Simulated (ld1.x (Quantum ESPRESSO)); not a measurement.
**Wu–Cohen PAW dataset for germanium (Ge), scalar-relativistic all-electron reference.**

ld1.x (Quantum ESPRESSO) 7.5 input, shortened:

```
&input
   title='Ge', zed=32., rel=1, dft='WC', iswitch=3,
   config='[Ar] 3d10 4s2 4p2'
 /
 &inputp
   pseudotype=3, lpaw=.true., tm=.true., lloc=-2, rcloc=2.05,
   nlcc=.true., new_core_ps=.true., rcore=1.65,
   which_augfun='BESSEL', rmatch_augfun=1.35
 /
4
4S  1  0   2.00   0.00  1.55  1.80  0.0
4S  1  0   0.00   0.75  1.55  1.80  0.0
4P  2  1   2.00   0.00  1.65  2.20  0.0
4P  2  1   0.00   1.10  1.65  2.20  0.0
 &test
   configts(1)='4s2 4p2'
 /
```

Q: Does this generation succeed?

A: No. ld1.x (Quantum ESPRESSO) 7.5 stopped with "new_paw_hamiltonian: negative rho": the spherical valence density built from the smooth waves and the augmentation charge turned negative at some radius.

Time and hardware: the calculation behind this lasted 0.17 s of wall time on one thread (processor not recorded).
